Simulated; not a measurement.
Born–Oppenheimer molecular dynamics of CH9GeN (12 atoms, charge 0, multiplicity 1). It starts at the highest image of a converged band. Of that band: Neighbouring images differ by up to 2.7 eV, so the band resolves the path poorly. A vibrational analysis at the climbing image gives one clearly imaginary mode, 681i cm⁻¹: a first-order saddle point.

Level of theory: UHF/def2-SVP.

| Property | Result |
| --- | --- |
| ensemble | NVE (velocity Verlet) |
| time step | 0.5 fs |
| steps asked | 200 |
| starting velocities drawn for | 300 K |
| seed | 2883 |

Frames 5 fs apart, positions in Å, forces in eV/Å.

Velocities at 15 fs (Å/ps):

```
Ge -1.15 0.06 -0.54
C 3.66 -1.60 2.82
H 21.05 -20.37 7.68
H 22.17 -8.09 -0.98
H 17.07 -13.18 0.37
H -10.87 -2.81 62.64
N 1.33 2.40 -1.33
H 4.13 6.22 -29.17
H -19.01 8.99 -6.47
H -3.52 -5.47 -12.44
H 1.84 -8.54 4.84
H -11.99 24.71 -2.58
```

```xyz
12
Properties=species:S:1:pos:R:3:forces:R:3 time_fs=15 energy_less_start_eV=-0.078 T=362
Ge -0.784 0.991 -0.263 -1.05 1.25 -0.85
C 0.601 -0.734 1.332 0.47 0.16 -0.97
H -1.546 1.812 -1.375 0.13 -0.15 0.19
H -1.880 0.393 0.577 -0.05 -0.25 0.20
H 0.155 2.005 0.363 0.12 -0.10 0.04
H 0.505 -0.692 -0.234 0.06 -0.36 2.04
N 0.171 -0.243 -1.347 -0.29 -0.06 0.08
H 0.568 0.183 1.967 0.16 -0.61 -0.39
H -0.115 -1.446 1.769 0.30 -0.07 -0.08
H 1.634 -1.133 1.370 -0.44 0.00 0.42
H 0.933 0.233 -1.764 0.73 0.19 -0.63
H -0.311 -0.798 -2.033 -0.14 0.00 -0.06
12
Properties=species:S:1:pos:R:3:forces:R:3 time_fs=20 energy_less_start_eV=-1.031 T=1076
Ge -0.790 0.993 -0.268 0.89 -0.06 -1.90
C 0.621 -0.749 1.329 2.09 -1.59 12.07
H -1.481 1.750 -1.351 -0.94 0.93 -0.37
H -1.798 0.313 0.620 -0.11 -0.10 0.29
H 0.240 1.926 0.374 -0.25 -0.04 0.13
H 0.482 -0.746 0.446 -1.87 0.49 -11.59
N 0.174 -0.229 -1.356 0.04 0.62 -0.71
H 0.604 0.207 1.813 0.08 0.30 0.30
H -0.153 -1.400 1.734 0.30 -0.15 0.58
H 1.607 -1.182 1.382 0.40 -0.33 0.82
H 0.995 0.201 -1.796 -0.84 -0.41 0.30
H -0.389 -0.672 -2.071 0.23 0.32 0.09
12
Properties=species:S:1:pos:R:3:forces:R:3 time_fs=25 energy_less_start_eV=-0.693 T=839
Ge -0.794 0.996 -0.279 -0.43 0.85 -1.19
C 0.664 -0.788 1.432 -1.25 -0.55 -4.20
H -1.584 1.849 -1.363 0.10 -0.26 0.82
H -1.733 0.222 0.704 0.28 0.54 -0.69
H 0.269 1.844 0.410 -0.33 0.29 -0.03
H 0.303 -0.794 0.049 2.49 -0.93 4.92
N 0.169 -0.205 -1.376 -1.84 0.20 -0.67
H 0.664 0.266 1.738 0.17 -0.74 0.60
H -0.142 -1.392 1.844 0.16 0.22 0.75
H 1.633 -1.284 1.549 -0.14 0.25 0.06
H 0.988 0.137 -1.815 0.85 0.47 -0.06
H -0.438 -0.503 -2.116 -0.07 -0.32 -0.31
12
Properties=species:S:1:pos:R:3:forces:R:3 time_fs=30 energy_less_start_eV=-2.413 T=2158
Ge -0.799 1.000 -0.294 0.40 0.79 -1.56
C 0.695 -0.843 1.494 -0.04 -1.77 -1.57
H -1.688 1.917 -1.217 0.23 -0.30 0.45
H -1.629 0.225 0.671 -0.60 -0.28 0.26
H 0.231 1.828 0.445 0.01 0.42 0.03
H 0.528 -0.986 0.316 0.42 0.17 3.50
N 0.143 -0.177 -1.412 -0.59 0.57 -1.09
H 0.759 0.196 1.790 0.08 0.09 0.00
H -0.085 -1.343 2.107 0.30 0.34 -0.61
H 1.638 -1.340 1.744 0.03 0.16 0.01
H 1.038 0.130 -1.799 -0.72 -0.01 0.45
H -0.465 -0.383 -2.198 0.48 -0.17 0.12
12
Properties=species:S:1:pos:R:3:forces:R:3 time_fs=35 energy_less_start_eV=-2.369 T=2127
Ge -0.803 1.008 -0.314 0.53 -0.27 0.48
C 0.731 -0.911 1.597 3.25 -2.18 -1.74
H -1.761 1.937 -0.988 -0.50 0.49 -0.73
H -1.634 0.186 0.666 -0.09 -0.07 0.01
H 0.182 1.896 0.476 -0.04 -0.14 -0.25
H 0.821 -1.347 0.483 -1.42 1.82 2.77
N 0.102 -0.139 -1.460 -0.52 0.53 0.23
H 0.875 0.126 1.822 -0.06 0.81 -0.91
H -0.004 -1.246 2.275 -1.55 -0.89 0.05
H 1.654 -1.359 1.972 0.21 -0.06 0.52
H 1.027 0.145 -1.710 0.18 0.10 -0.09
H -0.420 -0.318 -2.293 0.00 -0.15 -0.35
12
Properties=species:S:1:pos:R:3:forces:R:3 time_fs=40 energy_less_start_eV=-1.983 T=1836
Ge -0.806 1.015 -0.332 -1.97 0.31 0.69
C 0.817 -0.999 1.744 -0.04 -1.16 -2.75
H -1.900 2.021 -0.887 0.61 -0.53 -0.29
H -1.662 0.135 0.664 0.54 0.42 -0.48
H 0.133 1.941 0.455 0.25 -0.27 -0.19
H 0.826 -1.535 0.488 -0.26 1.96 4.72
N 0.053 -0.093 -1.509 0.23 0.40 -0.44
H 0.960 0.123 1.669 -0.41 -1.55 0.06
H -0.120 -1.272 2.342 1.35 0.47 -1.29
H 1.695 -1.385 2.285 -0.31 -0.05 -0.30
H 1.014 0.171 -1.635 0.02 -0.15 -0.13
H -0.350 -0.277 -2.417 -0.02 0.15 0.39
12
Properties=species:S:1:pos:R:3:forces:R:3 time_fs=45 energy_less_start_eV=-2.303 T=2063
Ge -0.815 1.023 -0.349 -1.62 0.99 -0.36
C 0.913 -1.094 1.874 -0.10 2.32 3.15
H -1.924 2.010 -0.869 0.47 -0.34 -0.31
H -1.593 0.152 0.585 -0.23 -0.46 0.64
H 0.144 1.930 0.394 0.50 -0.05 0.08
H 0.750 -1.543 1.030 0.58 -3.89 -5.41
N 0.010 -0.040 -1.562 1.47 0.22 -0.07
H 0.981 -0.097 1.525 0.64 1.44 0.60
H -0.068 -1.230 2.224 -1.32 0.20 1.85
H 1.682 -1.426 2.542 0.41 -0.26 0.01
H 1.004 0.162 -1.584 -0.44 -0.32 -0.20
H -0.299 -0.213 -2.497 -0.35 0.14 0.02
12
Properties=species:S:1:pos:R:3:forces:R:3 time_fs=50 energy_less_start_eV=-1.506 T=1468
Ge -0.828 1.033 -0.366 0.02 -0.26 0.63
C 0.990 -1.164 2.034 -2.59 -2.03 -4.28
H -1.863 1.940 -0.932 -0.65 0.65 -0.50
H -1.550 0.098 0.617 0.06 0.17 0.15
H 0.252 1.895 0.340 -0.19 -0.25 -0.07
H 0.836 -2.054 0.862 0.98 2.83 4.23
N -0.015 0.016 -1.617 0.08 -0.17 -0.10
H 1.132 -0.172 1.538 0.65 -0.97 0.87
H -0.092 -1.143 2.378 1.66 -0.26 0.15
H 1.733 -1.512 2.780 -0.55 0.31 -0.82
H 0.969 0.099 -1.585 0.79 -0.14 -0.21
H -0.324 -0.115 -2.557 -0.26 0.12 -0.07
12
Properties=species:S:1:pos:R:3:forces:R:3 time_fs=55 energy_less_start_eV=-2.377 T=2132
Ge -0.842 1.044 -0.382 -0.27 -0.17 0.23
C 1.026 -1.274 2.117 1.12 6.33 5.97
H -1.898 1.971 -1.081 0.33 -0.29 0.49
H -1.502 0.078 0.685 0.14 0.71 -0.53
H 0.325 1.814 0.278 -0.40 0.13 0.11
H 1.131 -2.005 1.545 -0.19 -6.75 -6.13
N -0.031 0.070 -1.675 0.89 -0.38 -0.51
H 1.424 -0.358 1.708 -0.11 0.28 -0.40
H 0.104 -1.102 2.614 -1.16 -0.15 -0.16
H 1.719 -1.552 2.896 0.42 0.22 0.78
H 0.987 -0.009 -1.640 -1.02 0.04 -0.24
H -0.398 0.015 -2.613 0.26 0.02 0.38
12
Properties=species:S:1:pos:R:3:forces:R:3 time_fs=60 energy_less_start_eV=-1.663 T=1589
Ge -0.857 1.053 -0.397 0.87 0.25 -1.24
C 1.084 -1.337 2.247 3.52 -4.21 1.24
H -1.883 1.960 -1.137 0.17 -0.16 0.50
H -1.442 0.189 0.666 -0.68 -0.46 0.48
H 0.319 1.769 0.245 0.00 0.61 0.35
H 1.349 -2.560 1.693 -1.87 4.60 1.34
N -0.040 0.118 -1.738 -1.09 0.05 0.44
H 1.685 -0.527 1.804 -1.17 -0.23 -0.69
H 0.140 -1.106 2.776 0.03 -0.30 -1.53
H 1.749 -1.526 3.131 -0.46 0.11 -0.33
H 0.914 -0.119 -1.740 0.79 -0.15 0.05
H -0.442 0.144 -2.640 -0.09 -0.11 -0.63
12
Properties=species:S:1:pos:R:3:forces:R:3 time_fs=65 energy_less_start_eV=-3.126 T=2706
Ge -0.869 1.063 -0.415 1.91 -0.54 0.29
C 1.197 -1.451 2.409 -0.19 -0.29 -0.03
H -1.853 1.934 -1.095 -0.81 0.68 -0.29
H -1.508 0.230 0.713 -0.10 -0.14 -0.31
H 0.288 1.845 0.280 -0.43 0.06 -0.06
H 1.218 -2.447 1.928 -0.01 0.52 0.32
N -0.059 0.165 -1.799 -0.22 -0.23 -0.47
H 1.707 -0.728 1.758 -0.43 -0.10 0.14
H 0.152 -1.173 2.638 0.54 0.02 -0.42
H 1.731 -1.479 3.359 0.12 -0.17 0.00
H 0.875 -0.226 -1.831 -0.69 0.34 0.25
H -0.469 0.249 -2.723 0.32 -0.15 0.57
12
Properties=species:S:1:pos:R:3:forces:R:3 time_fs=70 energy_less_start_eV=-2.197 T=1998
Ge -0.875 1.072 -0.433 -0.21 0.35 -0.16
C 1.315 -1.540 2.586 -4.03 -2.33 -4.32
H -1.956 2.013 -1.084 0.43 -0.44 0.26
H -1.603 0.230 0.698 0.46 0.10 -0.82
H 0.173 1.943 0.309 -0.13 -0.19 -0.13
H 1.006 -2.597 2.056 2.08 1.93 2.11
N -0.086 0.211 -1.861 -0.39 0.18 1.14
H 1.656 -0.955 1.733 1.67 0.06 0.58
H 0.267 -1.211 2.423 0.12 0.50 1.79
H 1.723 -1.466 3.582 0.18 -0.17 -0.14
H 0.770 -0.299 -1.867 0.10 -0.04 0.21
H -0.463 0.329 -2.768 -0.27 0.05 -0.53
```

Of the whole run (100 fs, mean temperature of the second half 2021 K): The conserved energy stayed within 3.8 meV per atom of its start (net change 0.64 meV per atom), so there is no drift, though single steps change it by up to 57 meV in the whole system, a sign of fast motions only just resolved. The kinetic energy rose, since the run started high on the potential surface and went downhill. It ends in pieces (CH4 + GeH5N), so much of that is their flight and rotation, not heat. A run of 0.1 ps of so small a system gives no equilibrium averages. The orbitals were unrestricted but ended closed-shell.

Run time: 6.2 min on 2 threads of Intel(R) Xeon(R) CPU @ 2.80GHz (Skylake/Cascade Lake) (shared host), peak memory 0.31 GiB.
